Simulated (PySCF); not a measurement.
## Po: electron affinity

Po⁻ [Xe] 4f14 5d10 6s2 6p5 (2P) → Po [Xe] 4f14 5d10 6s2 6p4 (3P), as a difference of total energies. Computed with PySCF 2.14 in aug-cc-pwCVDZ-PP with ECP60MDF (6s5p4d1f, 48 functions), with scalar relativity through the core potential. Correlated levels: valence: 5s2 5p6 5d10 frozen; valence and next inner shell: nothing frozen outside the core potential. The calculations carry no spin-orbit coupling.

```tsv
method	electron affinity (eV)
UHF	0.935
LDA	2.226
PBE	1.966
PBE0	1.908
r2SCAN	1.890
HSE06	1.958
wB97M-V	1.891
r2SCANh	1.885
B3LYP	2.046
MP2 (valence)	1.570
SCS-MP2 (valence and next inner shell)	1.589
```

Problem. Estimate what MP2 (valence and next inner shell) gives.

Solution. 1.639 eV, closest to SCS-MP2 (valence and next inner shell) among the rows shown.

Problem. Estimate what SCS-MP2 (valence) gives.

Solution. 1.557 eV, closest to MP2 (valence) among the rows shown.

Spin-orbit coupling is strong in these open shells (close to jj coupling). The scalar numbers leave it out and a first-order estimate fails, so it can dominate the gap to the real levels.

In the anion the highest occupied orbital energy is positive at LDA, PBE, r2SCAN, HSE06, r2SCANh, B3LYP, a self-interaction effect; the basis confines that electron, and the energy difference can still be sensible.
